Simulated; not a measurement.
Method: PBE0-D3(BJ)/def2-SVP // PBE-D3(BJ)/def2-SVP. Gas-phase values, no solvent. One relaxed conformer stands for a flexible species; it need not be the lowest.

Reference species: Si29H27(NH2)9 nanodot, groups spread as far apart as possible (neutral, multiplicity 1).

```yaml
HOMO–LUMO gap: 4.48 eV
HOMO: -6.06 eV
LUMO: -1.58 eV
```

After one change: the HOMO–LUMO gap increases by 0.40 eV; the HOMO drops by 0.48 eV; the LUMO decreases by 0.08 eV.

Task: Name the change that produced these shifts. The new species is one of these.
A) Si29H30(NH2)6 nanodot, groups spread as far apart as possible
B) Si29H36 nanodot
C) Si29H32(NH2)4 nanodot, groups spread as far apart as possible

Result: C, Si29H32(NH2)4 nanodot, groups spread as far apart as possible
